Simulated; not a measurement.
Reactions of CH$_{3}$FMgO (`C[O][Mg][F]`).

Program: an electronic-structure code. Geometries: PBE0-D4/def2-TZVP. ΔE: electronic, gas phase. CBS: MP2 limit from def2 TZ/QZ plus the TZ coupled-cluster correction, frozen cores. This one scheme is used for every species. DFT in def2-TZVPP. def2 core potentials past Kr. For Br, Cd, Mg outer-core shells are correlated without core-valence functions, which leaves a few kJ/mol of doubt a bond. Scalar relativity is left out up to krypton. One conformer a species, not always the lowest.

```json
{"reaction": "`C[O][Mg][F]` + H₂O → `[OH][Mg][F]` + CH₃OH", "r2SCAN-D4 (kJ/mol)": "-1", "ωB97X-V (kJ/mol)": "-3", "B97M-V (kJ/mol)": "-1"}
{"reaction": "`C[O][Mg][F]` + `[OH][Cd][Cl]` → `C[O][Cd][Cl]` + `[OH][Mg][F]`", "r2SCAN-D4 (kJ/mol)": "5", "ωB97X-V (kJ/mol)": "6", "B97M-V (kJ/mol)": "6"}
{"reaction": "`C[O][Mg][F]` + H₂ → `C[O][MgH]` + H–F", "r2SCAN-D4 (kJ/mol)": "160", "ωB97X-V (kJ/mol)": "153", "B97M-V (kJ/mol)": "135"}
{"reaction": "`C[O][Mg][F]` + HBr → `C[O][Mg][Br]` + H–F", "r2SCAN-D4 (kJ/mol)": "-32", "ωB97X-V (kJ/mol)": "-30", "B97M-V (kJ/mol)": "-27"}
{"reaction": "`C[O][Mg][F]` + silanol → `C[O][Mg][O][SiH3]` + H–F", "r2SCAN-D4 (kJ/mol)": "26", "ωB97X-V (kJ/mol)": "28", "B97M-V (kJ/mol)": "27"}
{"reaction": "`C[O][Mg][F]` + H₂ → `[F][MgH]` + CH₃OH", "r2SCAN-D4 (kJ/mol)": "97", "ωB97X-V (kJ/mol)": "87", "B97M-V (kJ/mol)": "69"}
{"reaction": "`C[O][Mg][F]` + H–F → `[F][Mg][F]` + CH₃OH", "r2SCAN-D4 (kJ/mol)": "-61", "ωB97X-V (kJ/mol)": "-63", "B97M-V (kJ/mol)": "-65"}
{"reaction": "`C[O][Mg][F]` → `[F][MgH]` + `C=O`", "r2SCAN-D4 (kJ/mol)": "224", "ωB97X-V (kJ/mol)": "216", "B97M-V (kJ/mol)": "193"}
```

Task: Give the CCSD(T)/CBS values in the same order. (Best estimate.)

Result: The calculation gave: 1, 8, 156, -35, 16, 97, -56, 222 kJ/mol.

Largest T1 diagnostic: 0.016, for `C[O][Cd][Cl]`.

Wall-clock times of runs on species here (2 to 11 atoms): PBE0-D4/def2-TZVPP single point (16 runs), 0.05 to 3.5 s each; r2SCAN-D4/def2-TZVPP single point (16 runs), 0.2 to 6.5 s each; wB97X-V/def2-TZVPP single point (16 runs), 0.15 to 11 s each; CCSD(T)/def2-TZVPP single point (16 runs), 0.1 s to 4 min each; PBE0-D4/def2-TZVP relaxation (16 runs), 0.15 to 51 s each; PBE0-D4/def2-TZVP vibrational analysis (16 runs), 0.15 s to 2.2 min each. They ran on 2 to 4 threads of AMD EPYC 7R13 or Arm Neoverse V1 (where recorded). Some hosts were shared, so the times are rough. The program was a development build.
